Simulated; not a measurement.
The numbers are results of B3LYP-D3(BJ)/def2-TZVP, not measurements. The run starts from the drawn structure C1=C[SiH]=C1 and keeps its planar four-membered ring with alternating bonds; the Si···C distance across the ring shortens. No frequencies were computed at this level; a stability line speaks of the orbitals, not of the geometry.

Input:
```yaml
crystal:
  periodic: [false, false, false]
  atoms:
    - { symbol: C, position_ang: [0.442961, -0.821372, 0.336271] }
    - { symbol: C, position_ang: [1.094015, 0.30545, -0.003627] }
    - { symbol: Si, position_ang: [-0.618006, 1.093829, -0.450927] }
    - { symbol: C, position_ang: [-0.997456, -0.550175, 0.099853] }
    - { symbol: H, position_ang: [0.843976, -1.751468, 0.707796] }
    - { symbol: H, position_ang: [2.137068, 0.549877, 0.010982] }
    - { symbol: H, position_ang: [-1.072471, 2.380627, -0.954068] }
    - { symbol: H, position_ang: [-1.830087, -1.206767, 0.253719] }
basis:
  gaussian: { orbitals: def2-tzvp }
hamiltonian:
  xc: b3lyp
  dispersion: d3bj
relax:
  max_steps: 150
```

Output:

```
Functional definition: B3LYP
977 factors; their error is unknown
mean field evaluation 1: about -11035.1636 eV, gradient 7.8e1 eV
mean field evaluation 2: about -10967.1150 eV, gradient 1.6e2 eV
mean field evaluation 4: about -11049.5966 eV, gradient 2.5e1 eV
mean field evaluation 8: about -11051.3762 eV, gradient 1.6e-1 eV
mean field evaluation 16: about -11051.3889 eV, gradient 2.6e-4 eV
mean field -11051.38884895 eV, -406.1310492984 hartree, gradient 1.6e-5 eV, S^2 0.000000; 0 other end points of the search recorded, 0 dependent functions left out
reference -11051.38909269 eV, -406.1310582556 hartree; 18, 18 occupied and 136, 136 virtual orbitals, 977 factors
relax step   1: F+E_penalty+E_count = -11051.69058435 eV  Δ(F+E_penalty+E_count) = +0.000e0 eV  max|allowed force component| = 2.401e0 eV/Å  Δτ_max = 0.0000 Å  (34 SCF iters, accepted)
these checks for a lower state are left out or cut short: starts, cluster_reference, orbital_swaps, neighbouring_geometries, increment
977 factors; their error is unknown
mean field -11051.56123176 eV, -406.1373842501 hartree, gradient 1.1e-5 eV, S^2 0.000000; 0 other end points of the search recorded, 0 dependent functions left out
reference -11051.56147573 eV, -406.1373932158 hartree; 18, 18 occupied and 136, 136 virtual orbitals, 977 factors
relax step   2: F+E_penalty+E_count = -11051.85766059 eV  Δ(F+E_penalty+E_count) = -1.671e-1 eV  max|allowed force component| = 1.331e0 eV/Å  Δτ_max = 0.0614 Å  (38 SCF iters, accepted)
these checks for a lower state are left out or cut short: starts, cluster_reference, orbital_swaps, neighbouring_geometries, increment
977 factors; their error is unknown
mean field evaluation 32: about -11051.5603 eV, gradient 4.7e0 eV
mean field -11051.61266365 eV, -406.1392743369 hartree, gradient 9.2e-6 eV, S^2 0.000000; 0 other end points of the search recorded, 0 dependent functions left out
reference -11051.61290694 eV, -406.1392832777 hartree; 18, 18 occupied and 136, 136 virtual orbitals, 977 factors
relax step   3: F+E_penalty+E_count = -11051.90735350 eV  Δ(F+E_penalty+E_count) = -4.969e-2 eV  max|allowed force component| = 3.655e-1 eV/Å  Δτ_max = 0.0532 Å  (38 SCF iters, accepted)
these checks for a lower state are left out or cut short: starts, cluster_reference, orbital_swaps, neighbouring_geometries, increment
977 factors; their error is unknown
mean field -11051.61658036 eV, -406.1394182734 hartree, gradient 2.4e-5 eV, S^2 0.000000; 0 other end points of the search recorded, 0 dependent functions left out
reference -11051.61682353 eV, -406.1394272099 hartree; 18, 18 occupied and 136, 136 virtual orbitals, 977 factors
relax step   4: F+E_penalty+E_count = -11051.91117447 eV  Δ(F+E_penalty+E_count) = -3.821e-3 eV  max|allowed force component| = 8.890e-2 eV/Å  Δτ_max = 0.0130 Å  (37 SCF iters, accepted)
these checks for a lower state are left out or cut short: starts, cluster_reference, orbital_swaps, neighbouring_geometries, increment
977 factors; their error is unknown
mean field -11051.61765837 eV, -406.1394578897 hartree, gradient 2.3e-5 eV, S^2 0.000000; 0 other end points of the search recorded, 0 dependent functions left out
reference -11051.61790145 eV, -406.1394668227 hartree; 18, 18 occupied and 136, 136 virtual orbitals, 977 factors
relax step   5: F+E_penalty+E_count = -11051.91230011 eV  Δ(F+E_penalty+E_count) = -1.126e-3 eV  max|allowed force component| = 4.853e-2 eV/Å  Δτ_max = 0.0125 Å  (35 SCF iters, accepted)
these checks for a lower state are left out or cut short: starts, cluster_reference, orbital_swaps, neighbouring_geometries, increment
977 factors; their error is unknown
mean field -11051.61770086 eV, -406.1394594509 hartree, gradient 2.3e-5 eV, S^2 0.000000; 0 other end points of the search recorded, 0 dependent functions left out
reference -11051.61794393 eV, -406.1394683837 hartree; 18, 18 occupied and 136, 136 virtual orbitals, 977 factors
relax step   6: F+E_penalty+E_count = -11051.91235653 eV  Δ(F+E_penalty+E_count) = -5.641e-5 eV  max|allowed force component| = 2.240e-2 eV/Å  Δτ_max = 0.0051 Å  (35 SCF iters, accepted)
these checks for a lower state are left out or cut short: starts, cluster_reference, orbital_swaps, neighbouring_geometries, increment
977 factors; their error is unknown
mean field evaluation 64: about -11051.6175 eV, gradient 4.3e-1 eV
mean field -11051.61772567 eV, -406.1394603628 hartree, gradient 2.3e-5 eV, S^2 0.000000; 0 other end points of the search recorded, 0 dependent functions left out
reference -11051.61796875 eV, -406.1394692957 hartree; 18, 18 occupied and 136, 136 virtual orbitals, 977 factors
relax step   7: F+E_penalty+E_count = -11051.91238406 eV  Δ(F+E_penalty+E_count) = -2.754e-5 eV  max|allowed force component| = 1.090e-2 eV/Å  Δτ_max = 0.0032 Å  (35 SCF iters, accepted)
these checks for a lower state are left out or cut short: starts, cluster_reference, orbital_swaps, neighbouring_geometries, increment
977 factors; their error is unknown
mean field -11051.61774491 eV, -406.1394610701 hartree, gradient 2.3e-5 eV, S^2 0.000000; 0 other end points of the search recorded, 0 dependent functions left out
reference -11051.61798799 eV, -406.1394700031 hartree; 18, 18 occupied and 136, 136 virtual orbitals, 977 factors
relax step   8: F+E_penalty+E_count = -11051.91239954 eV  Δ(F+E_penalty+E_count) = -1.547e-5 eV  max|allowed force component| = 1.639e-3 eV/Å  Δτ_max = 0.0015 Å  (36 SCF iters, accepted)
977 factors; their error is unknown
mean field evaluation 96: about -11051.6177 eV, gradient 3.7e-3 eV
mean field -11051.61774491 eV, -406.1394610701 hartree, gradient 2.3e-5 eV, S^2 0.000000; 1 other end points of the search recorded, 0 dependent functions left out
reference -11051.61798799 eV, -406.1394700031 hartree; 18, 18 occupied and 136, 136 virtual orbitals, 977 factors
Total energy: -11051.91264261 eV, -406.1502983606 hartree
Atom 0 at     0.438118    -0.769025     0.317208 Å, force     0.001639     0.000440    -0.000235 eV/Å
Atom 1 at     1.145850     0.326091    -0.005474 Å, force    -0.000289    -0.001045     0.000424 eV/Å
Atom 2 at    -0.565953     1.036315    -0.425101 Å, force    -0.000302    -0.000011    -0.000004 eV/Å
Atom 3 at    -1.056045    -0.512153     0.080595 Å, force    -0.000669     0.000415    -0.000164 eV/Å
Atom 4 at     0.831853    -1.711032     0.691938 Å, force    -0.000546    -0.000202     0.000061 eV/Å
Atom 5 at     2.202909     0.516334     0.029031 Å, force     0.000025     0.000420    -0.000109 eV/Å
Atom 6 at    -1.131242     2.310020    -0.934801 Å, force    -0.000011     0.000080    -0.000071 eV/Å
Atom 7 at    -1.865490    -1.196549     0.246602 Å, force     0.000153    -0.000099     0.000098 eV/Å
Dipole moment:     0.058380     0.174764    -0.056776 e Å
```

Cost: around 30 core-seconds (rough).
